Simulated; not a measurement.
Reactions of BrFH₃NSi, SMILES `N[SiH](F)Br`.

Gas-phase electronic energies from the program, PBE0-D4/def2-TZVP geometries. CBS: MP2 limit from def2 TZ/QZ plus the TZ coupled-cluster correction, frozen cores. This one scheme is used for every species. DFT in def2-TZVPP. For Br outer-core shells are correlated without core-valence functions, which leaves a few kJ/mol of doubt a bond. Scalar relativity is left out up to krypton. One conformer a species, not always the lowest.

```json
{"reaction": "`N[SiH](F)Br` + CH₃OH → `CO[SiH](N)Br` + H–F", "CCSD(T)/CBS(def2) (eV)": "0.36"}
{"reaction": "`N[SiH](F)Br` + HCl → `N[SiH](Cl)Br` + H–F", "CCSD(T)/CBS(def2) (eV)": "?"}
{"reaction": "`N[SiH](F)Br` → `F[Si]Br` + NH₃", "CCSD(T)/CBS(def2) (eV)": "2.24"}
{"reaction": "`N[SiH](F)Br` + H₂O → `N[SiH](O)Br` + H–F", "CCSD(T)/CBS(def2) (eV)": "0.40"}
{"reaction": "`N[SiH](F)Br` + `N[SiH3]` → `F[SiH](Br)N[SiH3]` + NH₃", "CCSD(T)/CBS(def2) (eV)": "-0.14"}
{"reaction": "`N[SiH](F)Br` → `FBr` + `N[SiH]`", "CCSD(T)/CBS(def2) (eV)": "6.85"}
{"reaction": "`N[SiH](F)Br` + CH₃OH → `CO[SiH](N)F` + HBr", "CCSD(T)/CBS(def2) (eV)": "?"}
{"reaction": "`N[SiH](F)Br` + `C=O` → `N[SiH](Br)C=O` + H–F", "CCSD(T)/CBS(def2) (eV)": "1.63"}
{"reaction": "`N[SiH](F)Br` + CH₃NH₂ → `CN[SiH](F)Br` + NH₃", "CCSD(T)/CBS(def2) (eV)": "?"}
{"reaction": "`N[SiH](F)Br` → HBr + `N[Si]F`", "CCSD(T)/CBS(def2) (eV)": "2.45"}
```

(1) Fill in the missing values. (An estimate is asked.)

Largest T1 diagnostic: 0.015, for `C=O`.

## Answers

(1) The calculation gave: `N[SiH](F)Br` + HCl → `N[SiH](Cl)Br` + H–F: +0.48 eV; `N[SiH](F)Br` + CH₃OH → `CO[SiH](N)F` + HBr: -0.16 eV; `N[SiH](F)Br` + CH₃NH₂ → `CN[SiH](F)Br` + NH₃: -0.07 eV.

Wall-clock times of runs on species here (2 to 11 atoms): PBE0-D4/def2-TZVPP single point (21 runs), 0.15 to 7.5 s each; PBE0-D4/def2-TZVP vibrational analysis (17 runs), 0.8 s to 1.9 min each. They ran on 2 to 4 threads of various AMD EPYC, Arm Neoverse and Intel Xeon processors (where recorded). Some hosts were shared, and the program was a development build.
